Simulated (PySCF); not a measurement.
Ligands exchanged one at a time, In CH3-N(CH3)2. All species are isolated molecules in the gas phase. One relaxed conformer stands for each flexible species; it need not be the lowest. Strings in code marks are SMILES.

All values below come from PBE-D3(BJ)/def2-TZVP // B3LYP-D3(BJ)/def2-SVP (PySCF 2.14.0). Excitations are Tamm–Dancoff values on a coarser integration grid. The basis has no diffuse functions, so Rydberg states are missing or too high.

```tsv
species	HOMO (eV)	HOMO–LUMO gap (eV)	S1–T1 gap (TDA) (eV)	S1 oscillator strength
0 of 3 CH3 replaced by N(CH3)2 (`[CH3][In]([CH3])[CH3]`)	-5.85	___	0.22	0.000
1 of 3 CH3 replaced by N(CH3)2 (`[In]([CH3])([CH3])[N](C)C` (C–N–In–C torsion 180°))	-4.41	3.14	___	0.012
2 of 3 CH3 replaced by N(CH3)2 (`C[N](C)[In]([CH3])[N](C)C` (C–N–In–N torsion 13°, N–In–N–C torsion 11°))	___	2.96	0.24	0.001
3 of 3 CH3 replaced by N(CH3)2	-4.41	2.65	0.42	___
```

Problem. What belongs in the gaps?

Solution. 
- 0 of 3 CH3 replaced by N(CH3)2 (`[CH3][In]([CH3])[CH3]`), HOMO–LUMO gap (eV): 4.22
- 1 of 3 CH3 replaced by N(CH3)2 (`[In]([CH3])([CH3])[N](C)C` (C–N–In–C torsion 180°)), S1–T1 gap (TDA) (eV): 0.73
- 2 of 3 CH3 replaced by N(CH3)2 (`C[N](C)[In]([CH3])[N](C)C` (C–N–In–N torsion 13°, N–In–N–C torsion 11°)), HOMO (eV): -4.25
- 3 of 3 CH3 replaced by N(CH3)2, S1 oscillator strength: 0.028
